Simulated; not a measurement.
Species: Mc0.4+. Configuration: [Rn] 5f14 6d10 7s1.6 7p3 (fractional occupations, a model configuration).

All-electron calculation, Dirac Kohn-Sham, PBEsol, spin-unpolarised, spherical densities, point nucleus; open shells fill j = l - 1/2 first. Program: a radial shooting solver on a logarithmic mesh with Libxc functionals.

Energy parts (Ry):
| part | energy |
|---|---|
| total | -102422.2082 |
| kinetic | 156595.5322 |
| electron-nucleus | -293519.8155 |
| Hartree | 35974.2257 |
| exchange-correlation | -1472.1506 |

Orbitals (lengths in bohr, moments of r in powers of bohr; r(max) is where P^2 peaks):
orbital	occ.	eigenvalue (Ry)	<r^2>	r(max)
1s1/2	2	-15297.76	0.0001249	0.004773
2s1/2	2	-3153.511	0.001770	0.03246
2p1/2	2	-3053.571	0.001134	0.02079
2p3/2	4	-2116.271	0.002289	0.03350
3s1/2	2	-849.7311	0.01185	0.09431
3p1/2	2	-806.3203	0.01037	0.08581
3p3/2	4	-578.3096	0.01639	0.1103
3d3/2	4	-519.7071	0.01195	0.08317
3d5/2	6	-482.5719	0.01345	0.08901
4s1/2	2	-246.3238	0.05342	0.2095
4p1/2	2	-226.0020	0.05195	0.2043
4p3/2	4	-160.4365	0.07601	0.2490
4d3/2	4	-131.7628	0.07176	0.2349
4d5/2	6	-121.6229	0.07842	0.2461
4f5/2	6	-84.06294	0.06649	0.2002
4f7/2	8	-81.05302	0.06939	0.2049
5s1/2	2	-66.05094	0.2047	0.4162
5p1/2	2	-57.07018	0.2126	0.4203
5p3/2	4	-37.90120	0.3066	0.5033
5d3/2	4	-25.68767	0.3416	0.5177
5d5/2	6	-23.06054	0.3734	0.5402
6s1/2	2	-13.16243	0.8220	0.8152
6p1/2	2	-9.85573	0.9318	0.8539
5f5/2	6	-8.52528	0.4899	0.5731
5f7/2	8	-7.94267	0.5133	0.5850
6p3/2	4	-5.58139	1.447	1.045
6d3/2	4	-1.92177	2.307	1.218
6d5/2	6	-1.56006	2.663	1.290
7s1/2	1.6	-1.51202	4.709	1.804
7p1/2	2	-0.78077	6.994	2.083
7p3/2	1	-0.37910	13.96	2.845

The highest occupied level is 7p3/2 at -5.158 eV. Summed over all electrons, <r^2> = 85.18 bohr^2, which gives a Langevin (diamagnetic) susceptibility term of -67.5 x 10^-6 cm^3/mol.

The run behind this needed 0.35 s on one thread of Intel Xeon Platinum 8259CL. The host was shared with other jobs, which can slow a run.
